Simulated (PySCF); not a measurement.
Species: cis-PdH2(CNMe)2, C4H8N2Pd (singlet state).
SMILES: `[H][Pd]([H])(<-[C-]#[N+]C)<-[C-]#[N+]C`

Theory: PBE0-D3(BJ)/def2-SVP geometry optimisation, gas phase, def2 core potentials past Kr (PySCF 2.14.0).

Take the most abundant isotopes and a rigid rotor. 

(1) Give the principal moments of inertia and the rotational constants in MHz.

(2) What kind of rotor is it?

(3) What does the inertial defect say?

(4) Give the coordinates in the principal-axis frame, origin at the centre of mass.

(5) Which lines would a microwave search look for?

Results:

(1) Ia = 206.57, Ib = 705.26, Ic = 905.38 u·Å²; 505379 MHz·u·Å²/I gives A = 2447, B = 716.6, C = 558.2 MHz.

(2) An asymmetric top; Ray's κ = -0.832.

(3) Not planar: Δ = Ic − Ia − Ib = -6.45 u·Å². For a rigid frame Δ = −2 Σ m c², so Σ m c² = 3.23 u·Å² lies off the ab plane: 3.22 from hydrogen and 0.01 from heavier atoms. The atom farthest from that plane is 1.01 Å away.

(4) The sense of each axis is arbitrary; atoms in the order of the calculation.
```
atom  mass (u)   a (Å)   b (Å)   c (Å)
 Pd1   105.903   0.000   0.809  -0.001
  H2     1.008   0.930   2.084  -0.024
  H3     1.008  -0.939   2.078  -0.025
  C4    12.000  -1.589  -0.394   0.012
  N5    14.003  -2.584  -1.011   0.007
  C6    12.000  -3.808  -1.697  -0.009
  H7     1.008  -4.211  -1.775   1.011
  H8     1.008  -3.674  -2.712  -0.414
  H9     1.008  -4.536  -1.159  -0.635
 C10    12.000   1.592  -0.390   0.012
 N11    14.003   2.586  -1.007   0.003
 C12    12.000   3.807  -1.700  -0.007
 H13     1.008   4.426  -1.362  -0.853
 H14     1.008   3.635  -2.782  -0.104
 H15     1.008   4.357  -1.511   0.927
```

(5) The dipole components are |μa| = 0.01 D, |μb| = 7.03 D, |μc| = 0.01 D. Intensities carry the squares of the components, which stand as 0.00 : 1.00 : 0.00 (a : b : c). Some of the stronger lines:

```json
{"type": "b", "branch": "Q", "J(Ka,Kc)": "1(1,0) ← 1(0,1)", "MHz": "1888", "lower level (cm⁻¹)": "0.043"}
{"type": "b", "branch": "Q", "J(Ka,Kc)": "2(1,1) ← 2(0,2)", "MHz": "2057", "lower level (cm⁻¹)": "0.127"}
{"type": "b", "branch": "R", "J(Ka,Kc)": "3(0,3) ← 2(1,2)", "MHz": "2201", "lower level (cm⁻¹)": "0.180"}
{"type": "b", "branch": "Q", "J(Ka,Kc)": "3(1,2) ← 3(0,3)", "MHz": "2329", "lower level (cm⁻¹)": "0.253"}
{"type": "b", "branch": "R", "J(Ka,Kc)": "2(1,2) ← 1(0,1)", "MHz": "4121", "lower level (cm⁻¹)": "0.043"}
{"type": "b", "branch": "Q", "J(Ka,Kc)": "3(2,1) ← 3(1,2)", "MHz": "5011", "lower level (cm⁻¹)": "0.331"}
{"type": "b", "branch": "R", "J(Ka,Kc)": "3(1,3) ← 2(0,2)", "MHz": "5162", "lower level (cm⁻¹)": "0.127"}
{"type": "b", "branch": "Q", "J(Ka,Kc)": "2(2,0) ← 2(1,1)", "MHz": "5200", "lower level (cm⁻¹)": "0.196"}
{"type": "b", "branch": "Q", "J(Ka,Kc)": "3(2,2) ← 3(1,3)", "MHz": "5909", "lower level (cm⁻¹)": "0.299"}
{"type": "b", "branch": "Q", "J(Ka,Kc)": "3(3,0) ← 3(2,1)", "MHz": "9001", "lower level (cm⁻¹)": "0.498"}
{"type": "b", "branch": "R", "J(Ka,Kc)": "3(2,1) ← 2(1,2)", "MHz": "9541", "lower level (cm⁻¹)": "0.180"}
```

PBE0-D3(BJ)/def2-SVP frequencies: not computed here. No vibrational averaging or centrifugal distortion is included, and the geometry carries the error of its method. A rigid rotor knows nothing of internal rotation, which can split or shift real lines. Quadrupole hyperfine structure (14N) is left out.

Time: 5.3 min wall; peak memory 0.58 GiB. Hardware: an Intel Xeon Platinum 8488C with one thread (shared host). That covers the optimisation of the geometry.
